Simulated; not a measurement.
Results of a calculation; reference values are marked as such.
Ionisation ladder of californium, from Cf LXXXIX to Cf XCVIII. Each ion is in the ground configuration listed by NIST, and IE = E(next ion) - E(this ion), with E = 0 for the bare nucleus. Level of theory: Dirac Kohn-Sham, BLYP, spin-unpolarised, spherical densities, finite nucleus; open shells fill j = l - 1/2 first; Fermi nuclear charge, rms radius 5.84 fm (estimated from 0.836 A^(1/3) + 0.57 fm) (a radial shooting solver on a logarithmic mesh with Libxc functionals).

| species | configuration | E (hartree) | IE, Delta-SCF (eV) | IE, NIST (eV) | kind | error (eV) |
|---|---|---|---|---|---|---|
| Cf LXXXIX | [Ne] | -21114.9661 | 29101 | 29000 | theory | +101.5 |
| Cf XC | [He] 2s2 2p5 | -20045.5073 | 29564 | 29500 | theory | +64.0 |
| Cf XCI | [He] 2s2 2p4 | -18959.0493 | 30028 | 30000 | theory | +27.9 |
| Cf XCII | [He] 2s2 2p3 | -17855.5456 | 30492 | 30500 | theory | -7.7 |
| Cf XCIII | [He] 2s2 2p2 | -16734.9728 | 36664 | 36500 | theory | +163.8 |
| Cf XCIV | [He] 2s2 2p1 | -15387.6037 | 37256 | 37100 | theory | +156.2 |
| Cf XCV | [He] 2s2 | -14018.4654 | 38097 | 37900 | theory | +196.9 |
| Cf XCVI | [He] 2s1 | -12618.4302 | 38536 | 38444 | theory | +92.7 |
| Cf XCVII | [He] | -11202.2513 | 151523 | 150593 | theory | +930.0 |
| Cf XCVIII | 1s1 | -5633.8845 | 153306 | 153124 | theory | +181.8 |

Reference values: NIST Atomic Spectra Database (exp. = measured, semi-emp. = semi-empirical, theory = theoretical value adopted there). Errors are taken from the NIST values before rounding. The ionisation energy per charge of the ion left behind rises most, in proportion, at Cf XCVII ([He]), from 401.42 to 1562.1 eV. Spin polarisation and multiplet splitting are left out, so open shells lie too high by an amount that depends on their filling.

Beside tabulated values, note that spin-unpolarised runs miss the spin-polarisation part of the exchange energy of open shells.

Timing: 10 timed runs behind this needed 0.01 to 0.04 s of wall time each (median 0.03 s), on one thread (processor not recorded).
